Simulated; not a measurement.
Two members of one family (Series [Mn(IV)(acac)2X2]), computed with an electronic-structure code in the gas phase. HOMO and LUMO are taken over both spins. Binding counts from free atoms in the multiplicity of their measured ground term, without zero-point energy. Names give formal oxidation states. The structures are stationary points that may keep the symmetry of their start. Remarks come from the PBE and PBE0 runs and from stability tests at other levels; not every state was tested.

First: trans-MnBr2(acac)2 (quartet, charge 0, PBE-D4/def2-SVP geometry).

| atom | x (Å) | y (Å) | z (Å) |
| --- | --- | --- | --- |
| Mn1 | 0.000 | -0.003 | -0.001 |
| Br2 | -0.538 | 1.829 | 1.466 |
| Br3 | 0.536 | -1.839 | -1.470 |
| O4 | -1.211 | 0.691 | -1.307 |
| C5 | -2.461 | 0.433 | -1.437 |
| C6 | -3.131 | 1.151 | -2.578 |
| C7 | -3.187 | -0.444 | -0.605 |
| C8 | -2.606 | -1.140 | 0.474 |
| C9 | -3.427 | -2.068 | 1.329 |
| O10 | -1.372 | -1.055 | 0.815 |
| H11 | -4.202 | 0.894 | -2.666 |
| H12 | -3.022 | 2.245 | -2.432 |
| H13 | -2.608 | 0.900 | -3.523 |
| H14 | -4.255 | -0.591 | -0.807 |
| H15 | -4.484 | -2.111 | 1.009 |
| H16 | -3.372 | -1.736 | 2.385 |
| H17 | -2.986 | -3.085 | 1.288 |
| O18 | 1.213 | -0.693 | 1.306 |
| C19 | 2.462 | -0.431 | 1.437 |
| C20 | 3.133 | -1.147 | 2.580 |
| C21 | 3.186 | 0.447 | 0.607 |
| C22 | 2.605 | 1.140 | -0.473 |
| C23 | 3.425 | 2.066 | -1.331 |
| O24 | 1.372 | 1.052 | -0.815 |
| H25 | 4.208 | -0.907 | 2.655 |
| H26 | 2.626 | -0.876 | 3.528 |
| H27 | 3.005 | -2.242 | 2.449 |
| H28 | 4.254 | 0.597 | 0.811 |
| H29 | 4.480 | 2.120 | -1.005 |
| H30 | 2.976 | 3.080 | -1.304 |
| H31 | 3.378 | 1.723 | -2.384 |

| level | HOMO (eV) | LUMO (eV) | gap (eV) | binding per atom (eV) |
| --- | --- | --- | --- | --- |
| PBE-D4/def2-SVP | -5.62 | -4.20 | 1.42 | 4.68 |
| PBE-D4/def2-TZVP | -5.80 | -4.33 | 1.47 | 4.61 |
| B3LYP-D4/6-31G | -6.69 | -3.94 | 2.75 | 4.30 |
| PBE0-D4/def2-SVP | -6.82 | -3.86 | 2.96 | 4.50 |
| PBE0-D4/def2-TZVP | -6.92 | -3.85 | 3.07 | 4.44 |

Metal–donor distances: 2 × Br 2.41 Å, 4 × O 1.91 Å. Remarks: spin-contaminated (⟨S²⟩ up to 3.92), spin-contaminated (⟨S²⟩ up to 1.77) (doublet).

Second: cis-MnBr2(acac)2 (quartet, charge 0, PBE-D4/def2-SVP geometry).

| atom | x (Å) | y (Å) | z (Å) |
| --- | --- | --- | --- |
| Mn1 | 1.203 | 0.109 | 0.304 |
| Br2 | 2.550 | 1.992 | 0.805 |
| Br3 | 2.923 | -1.497 | 0.581 |
| O4 | -0.354 | 1.292 | 0.126 |
| C5 | -0.634 | 2.044 | -0.872 |
| C6 | -1.788 | 2.989 | -0.647 |
| C7 | 0.055 | 2.035 | -2.104 |
| C8 | 1.108 | 1.145 | -2.389 |
| C9 | 1.760 | 1.132 | -3.747 |
| O10 | 1.600 | 0.297 | -1.560 |
| H11 | -2.116 | 3.486 | -1.579 |
| H12 | -2.635 | 2.442 | -0.190 |
| H13 | -1.470 | 3.763 | 0.083 |
| H14 | -0.278 | 2.719 | -2.894 |
| H15 | 1.236 | 1.777 | -4.475 |
| H16 | 1.804 | 0.090 | -4.125 |
| H17 | 2.810 | 1.477 | -3.640 |
| O18 | 0.698 | -0.088 | 2.142 |
| C19 | 0.024 | -1.043 | 2.676 |
| C20 | -0.055 | -0.977 | 4.178 |
| C21 | -0.604 | -2.084 | 1.965 |
| C22 | -0.616 | -2.157 | 0.555 |
| C23 | -1.348 | -3.273 | -0.146 |
| O24 | -0.028 | -1.327 | -0.223 |
| H25 | -0.744 | -1.732 | 4.600 |
| H26 | 0.962 | -1.136 | 4.595 |
| H27 | -0.372 | 0.039 | 4.487 |
| H28 | -1.149 | -2.848 | 2.532 |
| H29 | -1.989 | -3.856 | 0.540 |
| H30 | -0.598 | -3.951 | -0.606 |
| H31 | -1.956 | -2.858 | -0.974 |

Problem. Estimate the same table for the second.

Solution. 
```json
{"level": "PBE-D4/def2-SVP", "HOMO (eV)": "-5.45", "LUMO (eV)": "-4.05", "gap (eV)": "1.40", "binding per atom (eV)": "4.68"}
{"level": "PBE-D4/def2-TZVP", "HOMO (eV)": "-5.64", "LUMO (eV)": "-4.16", "gap (eV)": "1.48", "binding per atom (eV)": "4.61"}
{"level": "B3LYP-D4/6-31G", "HOMO (eV)": "-6.56", "LUMO (eV)": "-3.87", "gap (eV)": "2.69", "binding per atom (eV)": "4.29"}
{"level": "PBE0-D4/def2-SVP", "HOMO (eV)": "-6.78", "LUMO (eV)": "-3.83", "gap (eV)": "2.95", "binding per atom (eV)": "4.50"}
{"level": "PBE0-D4/def2-TZVP", "HOMO (eV)": "-6.89", "LUMO (eV)": "-3.78", "gap (eV)": "3.11", "binding per atom (eV)": "4.43"}
```

Metal–donor distances: 2 × Br 2.37 Å, 4 × O 1.92 to 1.96 Å. Remarks: spin-contaminated (⟨S²⟩ up to 3.97), spin-contaminated (⟨S²⟩ up to 1.79) (doublet).

Wall-clock times with 31 atoms in the input: B3LYP-D4/6-31G single point (2 runs), 4.3 to 13 s each; PBE-D4/def2-TZVP single point (3 runs), 8.5 to 19 s each; PBE-D4/def2-SVP single point (2 runs), 5.5 to 14 s each; PBE0-D4/def2-SVP single point (2 runs), 5.5 to 17 s each; PBE0-D4/def2-TZVP single point (4 runs), 9.5 to 22 s each; PBE-D4/def2-SVP relaxation (2 runs), 37 to 78 s each. They ran on one NVIDIA H100 GPU, with 2 threads of AMD EPYC 7R13. Launch command of the longest: `dft run in.yaml --threads 2 --pin off --events-out ev --progress --plain --max-ram 22528MiB --backend cuda --devices 0, --max-vram 18GiB`. Each time covers all that its run computed. The hosts and some GPUs were shared with other jobs. The program was a development build.
